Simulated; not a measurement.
Results of a calculation; reference values are marked as such.
Species: Mc I. Configuration: [Rn] 5f14 6d10 7s2 7p3 (a chosen configuration; the ground configuration is not known). Level of theory: non-relativistic Kohn-Sham, PBE, spin-polarised, spherical densities, point nucleus; open shells are filled with parallel spins first (spin-orbit coupling, left out, can overturn this in heavy ions); relativity is left out, which matters for an element this heavy (a radial shooting solver on a logarithmic mesh with Libxc functionals).

Normalised radial functions P(r) = r R(r), r in bohr:

| r | 6p up | 7p up | 7p down |
|---|---|---|---|
| 0.0004367 | 0.0004 | 0.0001 | 0.0001 |
| 0.0007058 | 0.0009 | 0.0003 | 0.0003 |
| 0.00115 | 0.0024 | 0.0007 | 0.0007 |
| 0.001858 | 0.0059 | 0.0018 | 0.0018 |
| 0.003027 | 0.0147 | 0.0044 | 0.0044 |
| 0.004892 | 0.0344 | 0.0102 | 0.0102 |
| 0.007969 | 0.0760 | 0.0225 | 0.0225 |
| 0.01288 | 0.1462 | 0.0434 | 0.0434 |
| 0.02098 | 0.2260 | 0.0671 | 0.0671 |
| 0.0339 | 0.2087 | 0.0619 | 0.0618 |
| 0.05523 | -0.0536 | -0.0161 | -0.0161 |
| 0.08926 | -0.3284 | -0.0974 | -0.0973 |
| 0.1454 | 0.0716 | 0.0222 | 0.0222 |
| 0.235 | 0.4092 | 0.1196 | 0.1195 |
| 0.3828 | -0.5060 | -0.1527 | -0.1527 |
| 0.6186 | -0.0773 | 0.0028 | 0.0034 |
| 1.008 | 1.1167 | 0.2793 | 0.2780 |
| 1.629 | 0.6310 | -0.2091 | -0.2141 |
| 2.653 | 0.0827 | -0.6235 | -0.6109 |
| 4.288 | 0.0021 | -0.4290 | -0.4321 |
| 6.985 | 0.0000 | -0.1100 | -0.1261 |
| 11.29 | 0.0000 | -0.0088 | -0.0138 |

6p up: eigenvalue -75.572 eV, 4 radial nodes at r = 0.0514, 0.138, 0.301, 0.634 bohr, <r> = 1.16 bohr, 90 % of the charge inside 1.65 bohr. 7p up: eigenvalue -5.090 eV, 5 radial nodes at r = 0.0514, 0.138, 0.299, 0.617, 1.39 bohr, <r> = 3.34 bohr, 90 % of the charge inside 4.93 bohr. 7p down (empty): eigenvalue -3.493 eV, 5 radial nodes at r = 0.0514, 0.138, 0.299, 0.616, 1.39 bohr, <r> = 3.41 bohr, 90 % of the charge inside 5.11 bohr.

The calculation behind this took 0.39 s of wall time on one thread (processor not recorded).
